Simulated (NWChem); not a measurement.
```csv
,SMILES,formula,geometry optimised at
A,[GeH3][NH2],GeNH5,PBE-D3(BJ)/def2-SVP
B,NBO,BNH4O,PBE0/def2-SVP
C,[Mg]([Cl])[NH2],MgNH2Cl,B3LYP/6-31G* (spherical d)
D,F[SiH](F)F,SiHF3,PBE0/def2-SVP
```

Rank by lowest singlet excitation energy, lowest first, as NWChem gives it at PBE/aug-cc-pVDZ, TDA. Flexible species stand in one conformer each, which need not be the lowest.

C (3.40 eV), A (5.15 eV), B (5.69 eV), D (9.41 eV)
